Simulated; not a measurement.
Values are calculated unless marked as measured or tabulated.
How relativity changes the ionisation of the radon ion Rn27+ ([Kr] 4d10 4f13) to Rn28+ ([Kr] 4d10 4f12). Spin-unpolarised spherical Kohn-Sham, PBE, point nucleus unless stated (finite: rms radius 5.6915 fm), a radial shooting solver on a logarithmic mesh with Libxc functionals. A level marked "c x" has the speed of light scaled by that factor and shares open shells by 2j + 1; other Dirac levels either fill j = l - 1/2 first or share by 2j + 1.

\begin{tabular}{lrrrrr}
level & E(Rn27+) (hartree) & E(Rn28+) (hartree) & IE (eV) & HOMO & <r> HOMO (bohr) \\ \hline
non-rel. & -21556.3263 & -21520.5883 & 972.48 & 4f & 0.3774 \\
scalar-rel. & -23234.0348 & -23198.8199 & 958.25 & 4f & 0.3818 \\
scalar-rel., finite nucleus & -23224.8376 & -23189.6221 & 958.26 & 4f & 0.3818 \\
Dirac, 2j+1 shares & -23298.2070 & -23263.0103 & 957.75 & 4f7/2 & 0.3840 \\
Dirac, low j first & -23298.3319 & -23263.2671 & 954.16 & 4f7/2 & 0.3840 \\
Dirac, 2j+1 shares, finite nucleus & -23288.8694 & -23253.6720 & 957.77 & 4f7/2 & 0.3840 \\
Dirac, c x 0.85 & -24253.3860 & -24218.4061 & 951.85 & 4f7/2 & 0.3870 \\
Dirac, c x 1.5 & -22236.0174 & -22200.5161 & 966.04 & 4f7/2 & 0.3802 \\
Dirac, c x 2 & -21923.8973 & -21888.2918 & 968.88 & 4f7/2 & 0.3789 \\
\end{tabular}

NIST Atomic Spectra Database: 920 eV (theoretical). The relativistic part of the total energy of Rn27+ is -1733 hartree (Dirac, 2j+1 shares, finite nucleus), 8 % of the non-relativistic value. Spin polarisation and multiplet splitting of open shells are left out at every level.

Beside tabulated values, note that relativity, absent from the non-relativistic runs, is large for the heavy elements, and spin-unpolarised runs miss the spin-polarisation part of the exchange energy of open shells, and scalar-relativistic runs lack spin-orbit coupling.

Cost: 18 timed runs behind this took 0.1 to 0.14 s of wall time each (median 0.14 s), on one thread (processor not recorded).
